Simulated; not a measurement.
Reactions of CH₇BSeSi (`C[Se]B[SiH3]`).

Calculated with an electronic-structure code (gas phase, PBE0-D4/def2-TZVP geometries, no zero-point term in ΔE). CCSD(T)/CBS adds triple-zeta CCSD(T) − MP2 to the extrapolated MP2 energy (def2 sets, frozen cores). This one scheme is used for every species, atoms too. Functionals use def2-TZVPP. B3LYP here is the variant with VWN-RPA as its local correlation; programs differ in this. Open shells (•) are unrestricted, without spin–orbit coupling. Spin–orbit coupling would lower the free atoms: a little for B, C, Si; clearly for Se. For Se outer-core shells are correlated without core-valence functions, so the limit isn't a true one: a few kJ/mol of doubt a bond, and 10 to 20 or more in all where bonds break to atoms. Scalar relativity is left out up to krypton. One conformer a species, not always the lowest.

| reaction | PBE0-D4 (kJ/mol) | LDA (SPW92) (kJ/mol) | ωB97M-V (kJ/mol) | B3LYP-D4 (kJ/mol) | CCSD(T)/CBS(def2) (kJ/mol) |
| --- | --- | --- | --- | --- | --- |
| `C[Se]B[SiH3]` + `[SiH3]P` → `[SiH3]P[SiH3]` + `B[Se]C` | -35 | -29 | -37 | -34 | -35 |
| `C[Se]B[SiH3]` + `[F][ZnH]` → `[F][Zn][BH][SiH3]` + `C[SeH]` | 116 | 124 | 112 | 113 | 116 |
| `C[Se]B[SiH3]` → B• + C• + 7 H• + Se• + Si• | 3599 | 4042 | 3595 | 3604 | 3600 |
| `C[Se]B[SiH3]` + `[SiH3][NH][AlH][Cl]` → `[SiH3][N]([SiH3])[AlH][Cl]` + `B[Se]C` | -53 | -47 | -66 | -61 | -63 |

Largest T1 diagnostic: 0.018, for `[F][ZnH]`.

Wall times of runs on species here (3 to 12 atoms): PBE0-D4/def2-TZVPP single point (9 runs), 0.81 to 9.5 s each on 2 to 4 threads, plus one NVIDIA H100 GPU for one of the runs; PBE0-D4/def2-TZVP vibrational analysis (9 runs), 9.5 s to 3.3 min each on 2 to 4 threads, plus one NVIDIA H100 GPU for one of the runs. They ran on various AMD EPYC and Arm Neoverse processors (where recorded). Some hosts and some GPUs were shared with other jobs. The program was a development build.
